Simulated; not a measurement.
`C=C([SiH3])[SiH2]O` + `C=CO[Si](O)(O)O` → `O[SiH2]O[Si](O)(O)O` + `C=CC(=C)[SiH3]`  (redistribution)

Program: an electronic-structure code. Geometries: PBE0-D4/def2-TZVP. ΔE: electronic, gas phase. CBS: MP2 limit from def2 TZ/QZ plus the TZ coupled-cluster correction, frozen cores. Functionals use def2-TZVPP. B3LYP here is the variant with VWN-RPA as its local correlation; programs differ in this. Each species was taken in one conformer, which may not be the lowest.

```json
{"level": "B3LYP", "ΔE (kJ/mol)": "-180.8"}
{"level": "MP2/CBS(def2)", "ΔE (kJ/mol)": "-195.6"}
```

Task: What does CCSD(T)/CBS give? (Best estimate.)

Result: The calculation gave: -188.5 kJ/mol. The listed levels differ from it by 7.7, -7.1 kJ/mol.

Largest T1 diagnostic among the species: 0.012.

From PBE to PBE0 (25 % exact exchange), in def2-TZVPP and without D4, ΔE moves by −6.4 kJ/mol.

CCSD(T)/CBS has its own doubt, a few kJ/mol and more with outer-core shells, so smaller differences from it don't rank the levels.

Wall time of a run on species here: PBE0-D4/def2-TZVP vibrational analysis, 2.7 min. It ran on 4 threads of Arm Neoverse V2. Shared host; development build.
